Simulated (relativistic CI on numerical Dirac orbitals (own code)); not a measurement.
# Radial parameters of Np40+

Computed by Dirac-Coulomb-Breit CI, KLI orbitals optimised for each configuration, model QED, unscaled Slater integrals (own radial code, finite nucleus).

Slater integrals F^k, G^k are unscaled and averaged over j, outside the closed core [Ar] 3d10 4p6 4d10; ζ comes from projecting the Hamiltonian with its Breit term on Σ l·s of the shell.

- 4s2 4f7: F^2(4f,4f) = 341670, F^4(4f,4f) = 223320, F^6(4f,4f) = 163510, ζ(4f) = 32593 cm⁻¹; <r>(4f) = 0.3089, <r^2>(4f) = 0.1089 (bohr units).
- 4s2 4f6 5s: F^2(4f,4f) = 344160, F^4(4f,4f) = 225050, F^6(4f,4f) = 164810, ζ(4f) = 33136, G^3(4f,5s) = 45723 cm⁻¹; <r>(4f) = 0.307, <r^2>(4f) = 0.1075, <r>(5s) = 0.5526, <r^2>(5s) = 0.3409 (bohr units).
- 4s2 4f5 5s2: F^2(4f,4f) = 346800, F^4(4f,4f) = 226890, F^6(4f,4f) = 166200, ζ(4f) = 33683 cm⁻¹; <r>(4f) = 0.305, <r^2>(4f) = 0.1061 (bohr units).

Averages of the first 6 configurations, taken without configuration mixing, which lowers the lowest level and can move excited configurations by several eV; other configurations of the list can lie among them:

```
Configuration  Parity  States  Average energy above the lowest level (eV)
      4s2 4f7     odd    3432                                        56.2
   4s2 4f6 5s    even    6006                                       371.4
  4s2 4f5 5s2     odd    2002                                       701.5
       4s 4f8    even    6006                                      1157.6
          4f9     odd    2002                                      2262.5
      4f7 5s2     odd    3432                                      2910.3
```

Cost: the run behind this took 1.6 s on one thread (processor not recorded).
